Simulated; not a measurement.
Reactions of CH8BClSi2, SMILES `B[SiH2][SiH](C)Cl`.

Program: an electronic-structure code. Geometries: PBE0-D4/def2-TZVP. ΔE: electronic, gas phase. CBS: MP2 limit from def2 TZ/QZ plus the TZ coupled-cluster correction, frozen cores. This one scheme is used for every species. Functionals use def2-TZVPP. Triplets are unrestricted, without spin–orbit coupling. For Br outer-core shells are correlated without core-valence functions, which leaves a few kJ/mol of doubt a bond. Scalar relativity is left out up to krypton. Each species was taken in one conformer, which may not be the lowest. Close contacts that the SMILES don't draw, and that count in the energies: Cl···B 2.25 Å in `B[SiH2][SiH](C)Cl`; Cl···B 2.28 Å in `B[SiH2][SiH2]Cl`.

```csv
reaction,B2PLYP (kJ/mol),HF/CBS(def2) (kJ/mol),r2SCAN-D4 (kJ/mol),CCSD(T)/CBS(def2) (kJ/mol)
`B[SiH2][SiH](C)Cl` + H–F → `B[SiH2][SiH](C)F` + HCl,-48,-92,-36,-35
`B[SiH2][SiH](C)Cl` + NH₃ → `B[SiH2][SiH](C)N` + HCl,47,17,54,52
`B[SiH2][SiH](C)Cl` + `N[SiH2]F` → `B[SiH2]N[SiH2]F` + `C[SiH2]Cl`,-49,-88,-36,-44
`B[SiH2][SiH](C)Cl` → `B[SiH2][SiH2]Cl` + `[CH2]` (triplet),475,330,467,486
`B[SiH2][SiH](C)Cl` → `B[SiH](C)Cl` + `[SiH2]`,227,169,269,239
`B[SiH2][SiH](C)Cl` + `OBO` → `COBO` + `B[SiH2][SiH2]Cl`,99,84,106,105
`B[SiH2][SiH](C)Cl` + `C[SiH2]N` → `B[SiH2][SiH](C)N` + `C[SiH2]Cl`,-9,-39,-5,-5
`B[SiH2][SiH](C)Cl` + CH₄ → `C[SiH2][SiH](C)Cl` + BH₃,-12,-57,5,-8
`B[SiH2][SiH](C)Cl` + H₂ → `B[SiH2][SiH2]Cl` + CH₄,-25,-45,-15,-17
`B[SiH2][SiH](C)Cl` + `CBr` → `B[SiH2]CBr` + `C[SiH2]Cl`,3,-43,21,7
```

Largest T1 diagnostic: 0.014, for `[SiH2]`.

Wall-clock times of runs on species here (2 to 15 atoms): PBE0-D4/def2-TZVPP single point (22 runs), 0.05 to 5.5 s each on 2 to 4 threads, plus one NVIDIA H100 GPU for one of the runs; PBE0-D4/def2-TZVP vibrational analysis (17 runs), 0.15 s to 3.5 min each on 2 to 4 threads. They ran on various AMD EPYC and Arm Neoverse processors (where recorded). Some hosts and some GPUs were shared, and the program was a development build.
